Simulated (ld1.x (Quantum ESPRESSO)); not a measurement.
Rh: PAW pseudisation with LDA (PZ), scalar-relativistic reference atom.

Rh (Z = 45), PAW, made with ld1.x (Quantum ESPRESSO) 7.5 (LDA (PZ), scalar-relativistic). Core [Ar] 3d10, reference 4s2 4p6 4d8 5s0 5p0 (charge +1). Waves: 4s (bound): rcut 1.25, rcutus 1.45 bohr; 5s (bound, empty): rcut 1.25, rcutus 1.45 bohr; 4p (bound): rcut 1.65, rcutus 1.80 bohr; 5p (bound, empty): rcut 1.65, rcutus 1.80 bohr; 4d (bound): rcut 0.95, rcutus 1.15 bohr; 4d channel at -0.65 Ry: rcut 0.95, rcutus 1.15 bohr. Local part: all-electron potential smoothed inside 1.00 bohr (lloc = -2). Core correction: Bessel-smoothed model core inside 0.60 bohr. Augmentation charge: PSQ, inside the norm-conserving radii.

All-electron outer shells of the reference configuration (LDA (PZ), scalar-relativistic, ld1.x):

| shell | level (eV) | outermost node (bohr) | outermost maximum (bohr) |
| --- | --- | --- | --- |
| 3d | -308.65 | – | 0.29 |
| 4s | -90.31 | 0.47 | 0.88 |
| 4p | -58.32 | 0.47 | 0.94 |
| 4d | -13.85 | 0.46 | 1.15 |
| 5s | -11.12 | 1.19 | 2.51 |
| 5p | -6.34 | 1.34 | 3.14 |

Is the overlap operator S = 1 + Σ q|β⟩⟨β| positive definite (Bessel basis up to 400 Ry)?

No: its lowest eigenvalue is -0.105, in the p channel, so the generalised eigenproblem breaks down once the basis is large enough.

Tests: 4s2 4p6 4d8 5s1 5p0; 4s2 4p6 4d7 5s0 5p0; 4s2 4p6 4d6 5s0 5p0; 4s2 4p6 4d7 5s1 5p1; 4s2 4p5 4d8 5s1 5p0; 4s2 4p6 4d8.5 5s0.5 5p0; 4s2 4p6 4d7 5s2 5p0. Which has the largest error in its energy relative to the reference configuration, and how large is it?

4s2 4p6 4d7 5s2 5p0, with +17 meV (all-electron minus pseudo) on -5.41 eV.

The ghost test of this file was not conclusive. Its overlap operator is not positive definite in a basis up to 400 Ry (lowest eigenvalue p -0.10), so the file is unfit for use: the generalised eigenproblem breaks down once the basis is large enough, and its test numbers describe a broken file.

Timing: the calculation behind this needed 3.3 s on one thread (processor not recorded).
